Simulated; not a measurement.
Two members of one family (Series [Cr(III)(en)2X2]), computed with an electronic-structure code in the gas phase. The two geometries come from different levels. HOMO and LUMO are taken over both spins. The spins of the ions were chosen, not always searched. Names give formal oxidation states. A dash marks a value that wasn't run or was left out as unsound. The structures are stationary points that may keep the symmetry of their start. Remarks come from the PBE and PBE0 runs and from stability tests at other levels; not every state was tested.

First: trans-[CrF2(en)2]+ (quartet, charge 1, PBE-D4/def2-SVP geometry; oxidised ion triplet).

```csv
atom,x (Å),y (Å),z (Å)
Cr1,0.0002,-0.0010,-0.0001
F2,0.4272,-1.7799,-0.1879
F3,-0.4269,1.7778,0.1877
N4,0.6940,-0.1167,1.9792
C5,-0.4886,-0.0813,2.8741
C6,-1.5775,-0.9539,2.2613
N7,-1.8468,-0.4630,0.8869
H8,1.1648,-1.0349,2.0237
H9,1.3750,0.6062,2.2497
H10,-0.2502,-0.4161,3.9056
H11,-0.8279,0.9733,2.9278
H12,-1.2245,-2.0014,2.1719
H13,-2.4886,-0.9527,2.8965
H14,-2.3454,0.4415,0.9075
H15,-2.4271,-1.1380,0.3688
N16,-0.6612,-0.0217,-1.9943
C17,0.3378,0.7151,-2.8073
C18,1.7289,0.3221,-2.3274
N19,1.8150,0.5995,-0.8725
H20,-0.6732,-1.0241,-2.2413
H21,-1.6050,0.3585,-2.1477
H22,0.2254,0.5195,-3.8943
H23,0.1650,1.7976,-2.6364
H24,1.8867,-0.7678,-2.4632
H25,2.5115,0.8558,-2.9070
H26,1.8524,1.6161,-0.6907
H27,2.6590,0.1695,-0.4706
```

| level | HOMO (eV) | LUMO (eV) | gap (eV) | vertical IE (eV) |
| --- | --- | --- | --- | --- |
| PBE-D4/def2-SVP | -7.83 | -5.92 | 1.90 | – |
| PBE-D4/def2-TZVP | -7.95 | -6.00 | 1.96 | 11.37 |
| r2SCAN-D4/def2-TZVP | -8.72 | -5.49 | 3.23 | 11.87 |
| PBE0-D4/def2-SVP | -10.66 | -4.62 | 6.04 | – |
| PBE0-D4/def2-TZVP | -10.72 | -4.51 | 6.20 | 12.39 |

Metal–donor distances: 2 × F 1.84 Å, 4 × N 2.10 Å. Remarks: spin-contaminated (⟨S²⟩ up to 1.64) (doublet).

Second: cis-[Cr(CN)2(en)2]+ (quartet, charge 1, r2SCAN-D4/def2-SVP geometry; oxidised ion triplet).

```xyz
29

Cr    0.451   -0.385    0.202
C     0.718   -2.354    0.004
N     0.716   -3.513   -0.164
C     2.113   -0.056    1.261
N     3.060    0.299    1.851
N    -1.501   -0.738   -0.669
C    -2.325   -1.399    0.381
C    -2.083   -0.699    1.705
N    -0.625   -0.696    1.971
H    -1.993    0.087   -1.026
H    -1.407   -1.376   -1.466
H    -3.396   -1.394    0.124
H    -1.995   -2.448    0.441
H    -2.423    0.350    1.659
H    -2.649   -1.188    2.515
H    -0.309   -1.624    2.277
H    -0.372   -0.058    2.731
N     1.507   -0.055   -1.576
C     1.329    1.340   -2.042
C     1.324    2.251   -0.828
N     0.284    1.774    0.126
H     2.483   -0.227   -1.306
H     1.306   -0.736   -2.313
H     2.116    1.641   -2.753
H     0.367    1.401   -2.579
H     2.293    2.194   -0.307
H     1.159    3.300   -1.125
H    -0.630    2.147   -0.147
H     0.481    2.163    1.053
```

Task: Estimate the same table for the second.

Result: 
```
              level  HOMO (eV)  LUMO (eV)  gap (eV)  vertical IE (eV)
    PBE-D4/def2-SVP      -9.42      -6.91      2.52                 –
   PBE-D4/def2-TZVP      -9.48      -6.99      2.48             12.30
r2SCAN-D4/def2-TZVP     -10.08      -6.54      3.54             12.67
   PBE0-D4/def2-SVP     -11.56      -5.45      6.12                 –
  PBE0-D4/def2-TZVP     -11.58      -5.47      6.10             13.18
```

Metal–donor distances: 2 × C 2.00 Å, 4 × N 2.09 to 2.17 Å. Remarks: spin-contaminated (⟨S²⟩ up to 1.76) (doublet), spin-contaminated (⟨S²⟩ up to 2.22) (+2 triplet).

Wall time of the runs: PBE-D4/def2-SVP single point (2 runs, 27 to 29 atoms), 6.5 to 8 s each on 2 to 8 threads, plus one NVIDIA H100 GPU for one of the runs; PBE0-D4/def2-SVP single point (2 runs, 27 to 29 atoms), 8 to 11 s each on 2 to 8 threads, plus one NVIDIA H100 GPU for one of the runs; PBE-D4/def2-TZVP single point (4 runs, 27 to 29 atoms), 15 to 35 s each on 2 to 8 threads, plus one NVIDIA H100 GPU for 2 of the runs; PBE-D4/def2-SVP relaxation (27 atoms), 18 s on 8 threads; r2SCAN-D4/def2-TZVP single point (5 runs, 27 to 29 atoms), 14 s to 2.3 min each on 2 to 8 threads, plus one NVIDIA H100 GPU for 2 of the runs; PBE0-D4/def2-TZVP single point (5 runs, 27 to 29 atoms), 11 to 98 s each on 2 to 8 threads, plus one NVIDIA H100 GPU for 2 of the runs; r2SCAN-D4/def2-SVP relaxation (29 atoms), 45 s on one NVIDIA H100 GPU, with 2 threads. They ran on 2 to 8 threads of AMD EPYC 7R13 or Arm Neoverse V2, plus one NVIDIA H100 GPU for 9 of the runs. This isn't a like-for-like benchmark. The hosts and some GPUs were shared with other jobs. The program was a development build.
